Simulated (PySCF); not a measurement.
## C₆ coefficients of unlike pairs at UHF

Calculated with PySCF 2.14 from the dipole response of each species, C₆(A,B) = (3/π) ∫ α_A(iu) α_B(iu) du, in atomic units, from isotropic polarisabilities. For ions this is the dispersion term alone; charge-induced terms of lower order in 1/R come first.

```tsv
species	configuration	basis	relativity	α (bohr³)	C₆ (like pair)
Cu²⁺	[Ar] 3d9 (2D)	aug-cc-pwCVDZ-PP with ECP10MDF (6s6p5d3f)	core potential	2.088	5.046
Al³⁺	[Ne] (1S)	dyall-acv3z (19s12p6d4f)	none	0.2649	0.2441
At	[Xe] 4f14 5d10 6s2 6p5 (2P)	aug-cc-pwCVTZ-DK3 (11s10p8d5f1g)	spin-free X2C	37.99	468.1
Be²⁺	1s2 (1S)	aug-cc-pCVTZ (7s6p4d2f)	none	0.04809	0.009864
```

(1) Estimate C₆ for Be²⁺ with At.

No spin-orbit coupling is included.

The other pairs:

```json
{"pair": "At, Al³⁺", "C₆": "6.745"}
{"pair": "Be²⁺, Al³⁺", "C₆": "0.04886"}
{"pair": "Be²⁺, Cu²⁺", "C₆": "0.2024"}
{"pair": "At, Cu²⁺", "C₆": "40.92"}
{"pair": "Al³⁺, Cu²⁺", "C₆": "1.040"}
```

Answers

(1) The integral gives 1.261. The combination rule 2 C_A C_B / (C_A α_B/α_A + C_B α_A/α_B) gives 1.101 and the geometric mean 2.149.
